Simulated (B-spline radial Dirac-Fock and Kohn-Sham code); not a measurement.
# Conversion-electron coefficients: Hs, 1090 keV

Z = 108 (hassium), transition energy 1090 keV. Method: a Dirac-Hartree-Slater potential of the neutral atom with a Latter tail (no hole, which puts coefficients of high multipoles low close above an edge), finite nucleus with surface currents. Computed with a radial atomic solver. Subshells that would emit electrons below 1 keV are left out, and so is internal pair formation.

```
subshell  electron energy (keV)        E3        E4        M2        M3        M4
       K                 915.91    0.0355    0.0637     0.181     0.263     0.377
      L1                1055.15    0.0100    0.0231    0.0432    0.0756     0.132
      L2                1056.05    0.0109    0.0328   0.00967    0.0214    0.0457
      L3                1064.96  0.000572   0.00158  0.000460   0.00347    0.0148
      M1                1080.73   0.00264   0.00634    0.0110    0.0198    0.0357
      M2                1081.18   0.00313   0.00963   0.00275   0.00622    0.0135
      M3                1083.32  0.000178  0.000502  0.000144   0.00113   0.00492
      M4                1084.04  3.42e-06  2.87e-05  2.85e-06  2.46e-05  0.000127
      M5                1084.42  1.42e-06  6.05e-06  3.45e-07  1.53e-06  1.91e-05
   total                           0.0653     0.144     0.254     0.402     0.645
```

Question: For a pure M2 transition, what fraction of decays emits a photon?

Answer: 1/(1 + α) = 0.798 with the total α = 0.254; the total includes the outer subshells that are not listed, and pair formation is not counted.

Run: 3.8 s of CPU time on 1 thread of AMD EPYC 9R45 (shared host), peak memory 1.0 GiB.
